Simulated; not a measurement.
Someone proposes this structure and relaxes it. Cl2H4O2Si2 (intended: SMILES O[SiH](O)[SiH](Cl)Cl), positions of O1 and Si2 exchanged.

```xyz
10

O     -0.8399     0.0548     0.2284
Si    -1.6311    -0.8837    -0.9708
O     -1.3441     1.6900     0.0977
Si     1.3705    -0.0688    -0.0688
Cl     1.8561     0.6645    -1.9684
Cl     1.9809    -2.0652     0.0876
H     -1.3508    -1.8150    -0.7848
H     -1.1833    -0.4611     1.5622
H     -0.9062     2.1481     0.8586
H      2.0479     0.7363     0.9582
```
Charge 0, spin multiplicity 1.

The numbers are results of PBE0/def2-TZVP, restricted, not measurements.

After 54 energy evaluations the energy has fallen by 349.5 kcal/mol and it ends as a complex of Cl2H2OSi + H2OSi (closest contact O1···Si2 2.3 Å). Against the start: No longer counted as bonds: O1–Si2 (1.72 → 2.35 Å). Newly counted as bonds: O1–Si4 (2.23 → 1.65 Å), O1–H8 (1.47 → 0.96 Å), Si2–O3 (2.80 → 1.66 Å). The end point (C1): very flat minimum (lowest mode 18 cm⁻¹; its symmetry is not resolved).

Final geometry:
```xyz
10

O      0.0524    -0.5465     0.1334
Si    -1.4217     1.0424    -0.7715
O     -1.9827     1.5882     0.6956
Si     1.6729    -0.2937    -0.0419
Cl     2.2933    -0.9196    -1.8709
Cl     2.6611    -1.3692     1.3747
H     -2.2824    -0.2376    -0.8994
H     -0.3034    -1.4362     0.0523
H     -2.5845     1.0303     1.1918
H      1.8950     1.1418     0.1358
```

Another start of this set ends 38.9 kcal/mol lower at this level (the intended structure, SMILES O[SiH](O)[SiH](Cl)Cl; C1). Bonds are judged by distance (1.2 times the sum of covalent radii, 1.32 for bridging hydrogen, 1.5 where pieces are held stiffly; atoms across a flat four-ring of two O, N, S or halogen bridges, and doubly bridged s-block atoms, are not joined).
